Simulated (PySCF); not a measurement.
H6Ga2, singlet, at the geometry of the source list; B3LYP/def2-SVP run with PySCF.

Here is a job for PySCF.
```python
from pyscf import gto, scf, dft

mol = gto.M(
    atom='''
Ga    1.31930000   -0.00000000    0.00000000
Ga   -1.31930000   -0.00000000    0.00000000
H     0.00000000    1.25700000   -0.00000000
H     2.04980000    0.00000000    1.36690000
H     2.04980000    0.00000000   -1.36690000
H     0.00000000   -1.25700000   -0.00000000
H    -2.04980000    0.00000000    1.36690000
H    -2.04980000    0.00000000   -1.36690000
''',
    basis='def2-svp',
    verbose=4,
)

mf = dft.RKS(mol)
mf.xc = 'b3lyp'
mf.kernel()
```

The log (banner, timings and long lists left out):

```
PySCF version 2.14.0

[INPUT] verbose = 4
[INPUT] num. atoms = 8
[INPUT] num. electrons = 68
[INPUT] charge = 0
[INPUT] spin (= nelec alpha-beta = 2S) = 0
[INPUT] symmetry False subgroup None
[INPUT] Mole.unit = angstrom
[INPUT] Symbol           X                Y                Z      unit          X                Y                Z       unit  Magmom
[INPUT]  1 Ga     1.319300000000   0.000000000000   0.000000000000 AA    2.493115676139   0.000000000000   0.000000000000 Bohr   0.0
[INPUT]  2 Ga    -1.319300000000   0.000000000000   0.000000000000 AA   -2.493115676139   0.000000000000   0.000000000000 Bohr   0.0
[INPUT]  3 H      0.000000000000   1.257000000000   0.000000000000 AA    0.000000000000   2.375385738578   0.000000000000 Bohr   0.0
[INPUT]  4 H      2.049800000000   0.000000000000   1.366900000000 AA    3.873560610133   0.000000000000   2.583066639668 Bohr   0.0
[INPUT]  5 H      2.049800000000   0.000000000000  -1.366900000000 AA    3.873560610133   0.000000000000  -2.583066639668 Bohr   0.0
[INPUT]  6 H      0.000000000000  -1.257000000000   0.000000000000 AA    0.000000000000  -2.375385738578   0.000000000000 Bohr   0.0
[INPUT]  7 H     -2.049800000000   0.000000000000   1.366900000000 AA   -3.873560610133   0.000000000000   2.583066639668 Bohr   0.0
[INPUT]  8 H     -2.049800000000   0.000000000000  -1.366900000000 AA   -3.873560610133   0.000000000000  -2.583066639668 Bohr   0.0

nuclear repulsion = 291.726939696849
number of shells = 42
number of NR pGTOs = 190
number of NR cGTOs = 94
basis = def2-svp
ecp = {}

******** <class 'pyscf.dft.rks.RKS'> ********
method = RKS
initial guess = minao
damping factor = 0
level_shift factor = 0
DIIS = <class 'pyscf.scf.diis.CDIIS'>
diis_start_cycle = 1
diis_space = 8
diis_damp = 0
SCF conv_tol = 1e-09
SCF conv_tol_grad = None
SCF max_cycles = 50
direct_scf = True
direct_scf_tol = 1e-13
XC library pyscf.dft.libxc version 7.1.2
    S. Lehtola, C. Steigemann, M. J. T. Oliveira, and M. A. L. Marques,  SoftwareX 7, 1–5 (2018)
XC functionals = b3lyp
    P. J. Stephens, F. J. Devlin, C. F. Chabalowski, and M. J. Frisch,  J. Phys. Chem. 98, 11623 (1994)
radial grids:
    Treutler-Ahlrichs [JCP 102, 346 (1995); DOI:10.1063/1.469408] (M4) radial grids

becke partition: Becke, JCP 88, 2547 (1988); DOI:10.1063/1.454033
pruning grids: <function nwchem_prune>
grids dens level: 3
symmetrized grids: False
atomic radii adjust function: <function treutler_atomic_radii_adjust>
small_rho_cutoff = 0
Set gradient conv threshold to 3.16228e-05
Initial guess from minao.
tot grids = 100656
init E= -3851.69343563805
  HOMO = -0.319886860466481  LUMO = -0.0671796739840032  gap/eV = 6.87651
cycle= 1 E= -3852.83587673955  delta_E= -1.14  |g|= 0.687  |ddm|= 2.49
  HOMO = -0.313194433660982  LUMO = -0.0714402471438098  gap/eV = 6.57847
cycle= 2 E= -3852.80726679087  delta_E= 0.0286  |g|= 0.865  |ddm|= 0.766
  HOMO = -0.304985408046085  LUMO = -0.0522068017943083  gap/eV = 6.87846
cycle= 3 E= -3852.88770206658  delta_E= -0.0804  |g|= 0.0122  |ddm|= 0.449
  HOMO = -0.309197957133852  LUMO = -0.0529515763142943  gap/eV = 6.97282
cycle= 4 E= -3852.88774503142  delta_E= -4.3e-05  |g|= 0.00312  |ddm|= 0.0219
  HOMO = -0.309011705165729  LUMO = -0.053366054399115  gap/eV = 6.95647
cycle= 5 E= -3852.88774874933  delta_E= -3.72e-06  |g|= 0.000846  |ddm|= 0.00608
  HOMO = -0.308911041186169  LUMO = -0.0532326091432558  gap/eV = 6.95736
cycle= 6 E= -3852.88774906924  delta_E= -3.2e-07  |g|= 6.1e-05  |ddm|= 0.00138
  HOMO = -0.308903118704987  LUMO = -0.0532239002733474  gap/eV = 6.95739
cycle= 7 E= -3852.88774907003  delta_E= -7.89e-10  |g|= 4.71e-06  |ddm|= 8e-05
  HOMO = -0.308904067152961  LUMO = -0.0532251592082695  gap/eV = 6.95738
Extra cycle  E= -3852.88774907  delta_E= 3.27e-11  |g|= 1.44e-06  |ddm|= 1.06e-05
converged SCF energy = -3852.88774907
```
